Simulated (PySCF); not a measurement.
C7H7OPS.
Z-matrix (Å and degrees, PBE0-D3(BJ)/def2-SVP geometry), rows numbered from 1:
```
C 
S   1  1.7979
C   2  1.7561  1  104.31
C   3  1.4024  2  123.37  1    -0.62
C   4  1.3905  3  122.13  2   179.79
C   5  1.3946  4  125.05  3    -0.14
C   6  1.4768  5  118.08  4  -179.57
O   7  1.2053  6  125.26  5   178.93
P   6  1.7540  5  124.03  4     0.31
C   3  1.4059  2  114.89  1   179.37
H   1  1.0996  2  111.85  3    62.74
H   1  1.0985  2  105.41  3  -179.36
H   1  1.0997  2  111.77  3   -61.54
H   4  1.0898  3  119.87  2    -0.18
H   5  1.0973  4  117.50  3  -180.00
H   7  1.1232  6  113.85  5    -0.93
H  10  1.0967  3  117.05  2     0.19
```

Probes without a nucleus sit at each ring's centroid and 1 Å off its mean plane on both sides; NICS is minus the shielding there, NICSzz its component along the normal. Level: GIAO PBE0/pcSseg-1 (PySCF, non-relativistic, gas phase) on the PBE0-D3(BJ)/def2-SVP geometry, one conformer.

Ring bond lengths (Å), with Mayer bond orders in brackets: C3–C4 1.402 (1.30), C4–C5 1.390 (1.49), C5–C6 1.395 (1.34), C6–P9 1.754 (1.21), P9–C10 1.724 (1.36), C10–C3 1.406 (1.36).

Task: Give the NICS values of each ring in ppm.

Result: 
```csv
ring,type,NICS(0),"NICS(1), two faces","NICS(1)zz, two faces",rms pucker (Å),"centre to ring atoms, mean (Å)"
C3–C4–C5–C6–P9–C10,6-membered ring with P; formal bonds all aromatic,-6.0,-9.4 / -9.4,-21.7 / -21.6,0.00,1.50
```

Task: What can be read from them?

Result: 
- C3–C4–C5–C6–P9–C10: mean NICS(1)zz -21.6 ppm, shielded.

Task: And the bond-length index? Use HOMA with the parameters of Krygowski (1993).

Result: 
- C3–C4–C5–C6–P9–C10: HOMA 0.90; the largest term is that of C6–P9, α(R − Ropt)² = 0.37.

Task: What is the mean of the two in-plane components of NICS at the first NICS(1) probe listed for ring C3–C4–C5–C6–P9–C10, 1 Å off the ring?

Result: The isotropic value is a third of the trace: (3 × -9.4 − (-21.7))/2 = -3.3 ppm.

Task: Give the inner angles of the rings and the Hirshfeld charges of the ring atoms.

Result: 
- C3–C4–C5–C6–P9–C10: C3 121.7° (-0.003 e), C4 122.1° (-0.059 e), C5 125.1° (-0.031 e), C6 124.0° (-0.087 e), P9 99.9° (+0.142 e), C10 127.2° (-0.119 e); sum 720.0° against 720° for a flat convex ring.

Task: What are the shieldings of the ring atoms and their hydrogens in the same run (means over atoms taken as equivalent)?

Result: 
```tsv
atoms	environment	σ isotropic (ppm)	principal values of the symmetric part, first atom (ppm)
C3	substituted aromatic carbon	25.0	-61.0, -16.4, 152.3
C4	aromatic CH carbon	59.1	-39.9, 41.8, 175.5
C5	aromatic CH carbon	37.8	-69.0, 13.7, 168.6
C6	substituted aromatic carbon	20.3	-110.4, 9.0, 162.4
P9	phosphorus bonded to 2 C	69.0	-279.2, -31.9, 518.1
C10	aromatic CH carbon	22.3	-139.0, 38.2, 167.6
H14	aromatic hydrogen	24.28	19.1, 23.0, 30.8
H15	aromatic hydrogen	23.39	20.4, 23.2, 26.6
H17	aromatic hydrogen	22.38	18.5, 19.2, 29.4
```

Task: How do the values depend on the level or the medium?

Result: 
```
                             level  NICS(0), C3–C4–C5–C6–P9–C10  mean NICS(1)zz, C3–C4–C5–C6–P9–C10
                PBE0/pcSseg-1, gas                         -6.0                               -21.6
             wB97X-D/pcSseg-1, gas                         -6.2                               -22.5
PBE0/pcSseg-1, IEF-PCM cyclohexane                         -5.9                               -21.5
      PBE0/pcSseg-1, IEF-PCM water                         -5.8                               -21.4
```

The geometry is the same throughout; the continuum's cavity takes Bondi-type radii × 1.2.

Wall times with 17 atoms in the input: PBE0/pcSseg-1 NMR shielding (3 runs), 39 to 49 s each; wB97X-D/pcSseg-1 NMR shielding, 52 s. They ran on one thread of Arm Neoverse V1. Each time covers all that its run computed. The hosts were shared, so the times are rough.
